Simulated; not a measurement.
Reaction (substitution at a C–Sb bond): `[CH3][SbH][OH]` + `O[SiH](O)S` → `CO[SiH](O)S` + `[OH][SbH2]`

Computed with an electronic-structure code on PBE0-D4/def2-TZVP structures; ΔE is electronic, products minus reactants. CBS: MP2 limit from def2 TZ/QZ plus the TZ coupled-cluster correction, frozen cores. Functionals use def2-TZVPP. B3LYP here is the variant with VWN-RPA as its local correlation; programs differ in this. Elements past krypton have def2 core potentials. For Sb outer-core shells are correlated without core-valence functions, which leaves a few kJ/mol of doubt a bond. One conformer a species, not always the lowest.

`[CH3][SbH][OH]`:

```xyz
8

C     0.828   -0.183    0.837
Sb    0.141   -0.102   -1.190
O    -1.763   -0.119   -0.656
H     1.836    0.230    0.906
H     0.836   -1.217    1.180
H     0.146    0.405    1.450
H     0.258    1.613   -1.244
H    -2.282   -0.627   -1.283
```

`O[SiH](O)S`:

Cartesian coordinates in Å:
```
O 0.532 1.314 0.403
Si -0.094 -0.201 0.490
O 1.157 -1.221 0.267
S -1.700 -0.408 -0.905
H -0.091 2.024 0.239
H -0.699 -0.538 1.793
H 1.860 -0.939 -0.320
H -0.965 -0.030 -1.966
```

`CO[SiH](O)S`:

Z-matrix (Å, degrees):
```
C
O 1 1.411
H 1 1.091 2 108.1
H 1 1.095 2 111.4 3 119.2
H 1 1.095 2 111.1 3 -119.4
Si 2 1.636 1 124.1 3 178.7
S 6 2.124 2 113.6 1 -59.7
O 6 1.632 2 105.5 1 179.8
H 6 1.482 2 110.4 1 57.2
H 7 1.345 6 93.6 2 -64.3
H 8 0.960 6 115.7 2 -22.2
```

`[OH][SbH2]`:

Cartesian coordinates in Å:
```
O 0.989 0.572 -0.395
Sb -0.662 0.032 0.542
H 1.285 1.422 -0.062
H -1.473 -0.446 -0.889
H -0.140 -1.579 0.804
```

```json
{"level": "B3LYP-D4", "ΔE (kJ/mol)": "77.3"}
{"level": "PBE0", "ΔE (kJ/mol)": "82.6"}
{"level": "B3LYP", "ΔE (kJ/mol)": "77.8"}
{"level": "MP2/def2-TZVPP", "ΔE (kJ/mol)": "94.1"}
{"level": "SCS-MP2/def2-TZVPP", "ΔE (kJ/mol)": "86.2"}
{"level": "CCSD(T)/def2-TZVPP", "ΔE (kJ/mol)": "84.0"}
{"level": "HF/def2-QZVPP", "ΔE (kJ/mol)": "68.9"}
{"level": "SCS-MP2/def2-QZVPP", "ΔE (kJ/mol)": "90.1"}
```

Q: What does CCSD(T)/CBS give? (An estimate is asked.)

A: Computed: +90.9 kJ/mol. The listed levels differ from it by -13.6, -8.3, -13.1, 3.2, -4.7, -6.9, -22.0, -0.8 kJ/mol.

Largest T1 diagnostic among the species: 0.014.

In def2-TZVPP, CCSD(T) changes the Hartree–Fock value by +15.4 kJ/mol (the triples alone add +1.8 kJ/mol) and MP2 changes it by +25.5 kJ/mol.

CCSD(T)/CBS has its own doubt, a few kJ/mol and more with outer-core shells, so smaller differences from it don't rank the levels.

Wall times of runs on species here (5 to 11 atoms): PBE0-D4/def2-TZVPP single point (4 runs), 1.1 to 3.6 s each on 2 to 4 threads; B3LYP-D4/def2-TZVPP single point (4 runs), 1.4 to 6 s each on 2 to 4 threads; MP2/def2-QZVPP single point (4 runs), 4.6 to 25 s each on 2 to 4 threads; PBE0-D4/def2-TZVP relaxation (4 runs), 8.5 s to 2.1 min each on 2 to 4 threads; CCSD(T)/def2-TZVPP single point (4 runs), 12 s to 3.3 min each on 2 to 4 threads; PBE0-D4/def2-TZVP vibrational analysis (3 runs), 27 s to 1.8 min each on 2 threads. They ran on Arm Neoverse V1 or Arm Neoverse V2. The hosts were shared, and the program was a development build.
